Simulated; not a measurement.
System: C4H11NSi, net charge 0, singlet state. 
Geometry from a B3LYP-D3(BJ)/def2-TZVP optimisation:
```xyz
17

C      2.9907     0.4492    -0.0454
C      1.7858     0.4546    -0.5984
C      0.7207    -0.5713    -0.3350
N     -0.5072     0.0260     0.1792
C     -0.3889     0.5717     1.5219
Si    -2.0444    -0.4195    -0.4553
H      3.7277     1.2084    -0.2740
H      3.2854    -0.3241     0.6557
H      1.5051     1.2469    -1.2869
H      0.4866    -1.0848    -1.2725
H      1.1110    -1.3329     0.3558
H      0.4115     1.3144     1.5699
H     -0.1685    -0.2044     2.2686
H     -1.3188     1.0631     1.8103
H     -2.5980    -1.7002     0.0740
H     -3.0139     0.6488    -0.1172
H     -1.9063    -0.5695    -1.9227
```

Atomisation energy built up term by term with the program (kcal/mol; UHF references for open shells; valence terms freeze the core; atomic spin-orbit terms are left out). CBS marks a two-point X^-3 extrapolation of the correlation energy; Hartree-Fock from the larger set.

```
term                                            basis  kcal/mol
-----------------------  ----------------------------  --------
Hartree-Fock                              cc-pV(Q+d)Z   1137.16
CCSD correlation         CBS(cc-pV(T+d)Z,cc-pV(Q+d)Z)    373.71
(T)                      CBS(cc-pV(T+d)Z,cc-pV(Q+d)Z)     22.20
core correlation                            cc-pwCVTZ      5.08
scalar relativity (X2C)    cc-pVTZ-DK against cc-pVTZ     -1.71
sum: De                                                  1536.4
```

(T) makes 1.4 % of the CCSD(T) atomisation energy; under 5 % is typical of single-reference molecules.
